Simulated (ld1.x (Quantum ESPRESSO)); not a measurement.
**europium (Eu) ultrasoft: all-electron and pseudo phase curves**

| Quantity | Value |
| --- | --- |
| Element | Eu |
| Generator | ld1.x (Quantum ESPRESSO) 7.5 |
| Type | ultrasoft |
| Functional | LDA (PZ) |
| Relativity | scalar-relativistic |
| Frozen core | [Kr] 4d10 |
| Valence charge | 17 |
| Reference configuration | 4f6 5s2 5p6 5d1 6s2 6p0 |
| Partial waves | 5s (bound): rcut 1.75, rcutus 1.95 bohr; 6s (bound): rcut 1.75, rcutus 1.95 bohr; 5p (bound): rcut 2.10, rcutus 2.30 bohr; 6p (bound, empty): rcut 2.10, rcutus 2.30 bohr; 5d (bound): rcut 2.20, rcutus 2.45 bohr; 5d channel at 3.65 Ry: rcut 2.20, rcutus 2.45 bohr; 4f (bound): rcut 1.05, rcutus 1.20 bohr; 4f channel at 1.9 Ry: rcut 1.05, rcutus 1.20 bohr |
| Local potential | all-electron potential smoothed inside 2.00 bohr (lloc = -1) |
| Core correction | Bessel-smoothed model core inside 1.05 bohr |
| Augmentation charge | PSQ, inside the norm-conserving radii |

The phase is arctan(r·u′/u) with u = r·R(r), unwrapped; energies in Ry, scanned from -6 to 5 Ry. A pole is an energy at which the radial function vanishes at the test radius. The pseudo phase is shifted by a multiple of π to meet the all-electron one at the reference energy, and phase errors are pseudo minus all-electron; the curves can meet again beyond the range given. Levels narrower than the energy grid can be missing from the lists of poles.

```tsv
channel	radius (bohr)	reference energy (Ry)	poles, all-electron	poles, pseudo	unbroken range about the reference energy with phases within 0.05 rad	phase error 1 Ry above the reference energy (rad)
s	2.65	-0.31	-3.42, 3.87	-3.42, 3.23	below 3.3	-0.013
p	2.65	-0.10	-1.64	-1.64	the whole range	+0.001
d	2.65	-0.21	0.95	0.94	the whole range	-0.002
f	2.65	-0.63	-0.58, 4.15	-0.58, 4.16	the whole range	+0.000
```

Phases in the f channel:

```csv
E (Ry),all-electron,pseudo
-6.00,1.425,1.425
-5.74,1.422,1.422
-5.48,1.419,1.419
-5.22,1.415,1.415
-4.96,1.412,1.412
-4.70,1.408,1.408
-4.44,1.404,1.404
-4.18,1.399,1.399
-3.92,1.394,1.394
-3.66,1.389,1.389
-3.40,1.383,1.383
-3.14,1.377,1.377
-2.88,1.370,1.370
-2.62,1.362,1.362
-2.36,1.353,1.353
-2.10,1.342,1.342
-1.84,1.329,1.329
-1.58,1.313,1.313
-1.32,1.291,1.291
-1.06,1.254,1.254
-0.80,1.132,1.132
-0.54,-1.678,-1.678
-0.28,-1.830,-1.830
-0.02,-1.886,-1.886
0.24,-1.936,-1.936
0.50,-1.996,-1.996
0.76,-2.077,-2.077
1.02,-2.198,-2.198
1.28,-2.398,-2.397
1.54,-2.753,-2.753
1.80,-3.312,-3.312
2.06,-3.847,-3.847
2.32,-4.173,-4.173
2.58,-4.358,-4.357
2.84,-4.471,-4.471
3.10,-4.547,-4.547
3.36,-4.602,-4.602
3.62,-4.645,-4.645
3.88,-4.681,-4.680
4.14,-4.711,-4.710
4.40,-4.739,-4.738
4.66,-4.764,-4.763
4.92,-4.790,-4.789
```

Timing: the calculation behind this took 4.4 s (wall time) on one thread (processor not recorded).
